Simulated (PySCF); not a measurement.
A series of related molecules.

All values: wB97X-D/def2-SVPD (PySCF) at PBE0-D3(BJ)/def2-SVP geometries, gas phase, one conformer each. Core orbitals are frozen in the response; Δα² is half the sum of the squared differences of the principal polarisabilities. Atoms past krypton carry effective core potentials. The calculation is non-relativistic apart from the core potentials, for gallium and arsenic too.

Question: Rank by mean static polarisability, lowest first.
A. `C[Te](C)->[Ga]([CH3])([CH3])[CH3]` (Ga(TeMe2)Me3)
B. `CC#[N]->[Ga]([CH3])([CH3])[CH3]` (Ga(NCMe)Me3)
C. `[CH3][Ga]([CH3])([CH3])<-[AsH3]` (Ga(AsH3)Me3)
D. `C[N+]#[C-]->[Ga]([CH3])([CH3])[CH3]` (Ga(CNMe)Me3)
E. `[CH3][Ga]([CH3])([CH3])<-[NH3]` (Ga(NH3)Me3)

Answer: E (11.84 Å³), B (14.71 Å³), D (15.08 Å³), C (15.35 Å³), A (20.11 Å³).

Question: Rank by HOMO energy, highest first.
A. Ga(AsH3)Me3 (`[CH3][Ga]([CH3])([CH3])<-[AsH3]`)
B. Ga(CNMe)Me3 (`C[N+]#[C-]->[Ga]([CH3])([CH3])[CH3]`)
C. Ga(NH3)Me3 (`[CH3][Ga]([CH3])([CH3])<-[NH3]`)

Answer: B (-8.42 eV), C (-8.61 eV), A (-8.93 eV).

All values together:

```json
{"SMILES": "[CH3][Ga]([CH3])([CH3])<-[NH3]", "change": "parent", "formula": "C3H12GaN", "μ (D)": "4.48", "HOMO (eV)": "-8.61", "LUMO (eV)": "1.21", "α (Å³)": "11.84", "Δα (Å³)": "1.17", "electrons": "68", "α per electron (Å³)": "0.174"}
{"SMILES": "[CH3][Ga]([CH3])([CH3])<-[AsH3]", "change": "donor: NH3 to AsH3", "formula": "C3H12AsGa", "μ (D)": "2.71", "HOMO (eV)": "-8.93", "LUMO (eV)": "1.36", "α (Å³)": "15.35", "Δα (Å³)": "1.62", "electrons": "94", "α per electron (Å³)": "0.163"}
{"SMILES": "C[N+]#[C-]->[Ga]([CH3])([CH3])[CH3]", "change": "donor: NH3 to CNMe", "formula": "C5H12GaN", "μ (D)": "7.19", "HOMO (eV)": "-8.42", "LUMO (eV)": "1.14", "α (Å³)": "15.08", "Δα (Å³)": "3.38", "electrons": "80", "α per electron (Å³)": "0.188"}
{"SMILES": "CC#[N]->[Ga]([CH3])([CH3])[CH3]", "change": "donor: NH3 to NCMe", "formula": "C5H12GaN", "μ (D)": "7.23", "HOMO (eV)": "-8.39", "LUMO (eV)": "1.38", "α (Å³)": "14.71", "Δα (Å³)": "2.67", "electrons": "80", "α per electron (Å³)": "0.184"}
{"SMILES": "C[Te](C)->[Ga]([CH3])([CH3])[CH3]", "change": "donor: NH3 to TeMe2", "formula": "C5H15GaTe", "μ (D)": "3.56", "HOMO (eV)": "-8.37", "LUMO (eV)": "0.63", "α (Å³)": "20.11", "Δα (Å³)": "2.35", "electrons": "128", "α per electron (Å³)": "0.157"}
```

Q: Give the shifts from the parent, `[CH3][Ga]([CH3])([CH3])<-[NH3]`.

A: 
| SMILES | change in μ (D) | change in HOMO (eV) | change in LUMO (eV) | change in mean α (Å³) |
| --- | --- | --- | --- | --- |
| [CH3][Ga]([CH3])([CH3])<-[AsH3] | -1.77 | -0.32 | +0.15 | +3.51 |
| C[N+]#[C-]->[Ga]([CH3])([CH3])[CH3] | +2.71 | +0.19 | -0.07 | +3.24 |
| CC#[N]->[Ga]([CH3])([CH3])[CH3] | +2.75 | +0.22 | +0.17 | +2.87 |
| C[Te](C)->[Ga]([CH3])([CH3])[CH3] | -0.92 | +0.24 | -0.58 | +8.27 |

Time and hardware: 5 timed runs behind this (TDDFT wB97X-D/def2-SVPD; inputs of 17 to 22 atoms) took 43 s to 4 min of wall time each (median 1.7 min), on one thread of various AMD EPYC, Arm Neoverse and Intel Xeon processors. The hosts were shared, so the times are rough.
